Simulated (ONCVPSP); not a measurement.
Pseudopotential generation for Ge (Z = 32): ONCV, PBEsol, scalar-relativistic.

germanium (Ge), optimised norm-conserving Vanderbilt (ONCV), made with ONCVPSP 4.0.1 (PBEsol, scalar-relativistic). Core [Ar], reference 3d10 4s2 4p2. Waves: 4s: rc 1.90 bohr, ncon 4, nbas 7, qcut 2.9 1/bohr, 1 projector; 4p: rc 1.65 bohr, ncon 4, nbas 8, qcut 5.8 1/bohr, 2 projectors, debl 3.7 Ha; 3d: rc 1.05 bohr, ncon 4, nbas 9, qcut 12.9 1/bohr, 2 projectors, debl 2.2 Ha. Local part: polynomial inside 0.85 bohr (lpopt 5, dvloc0 -1 Ha). Core correction: Teter function, fcfact 3, rcfact 1.2.

All-electron outer shells of the reference configuration (PBEsol, scalar-relativistic, ld1.x):

| shell | level (eV) | outermost node (bohr) | outermost maximum (bohr) |
| --- | --- | --- | --- |
| 3s | -168.12 | 0.26 | 0.54 |
| 3p | -115.43 | 0.23 | 0.54 |
| 3d | -29.31 | – | 0.50 |
| 4s | -11.74 | 0.77 | 1.75 |
| 4p | -3.90 | 0.82 | 2.22 |

Calculated quality:

```
Cutoffs needed             : 78 Ha and 162 Ha (the cutoffs (Ha) at which the residual kinetic energy of the hardest occupied pseudo-wave falls to 1 and 0.1 mHa per electron)
Ghost test                 : ghosts flagged at negative energy: s at -162.5 eV; GHOST(+) flagged for p at 115.3 eV; a true bound ghost makes a file unfit for plane-wave use
Configuration tests        : 1 of 4 tests not solved or not reliable
rms error of d²Exc/dni dnj : 6.42 mHa without and 4.70 mHa with the model core
```

Generation and tests took about 3.7 s on one core of a shared server CPU.
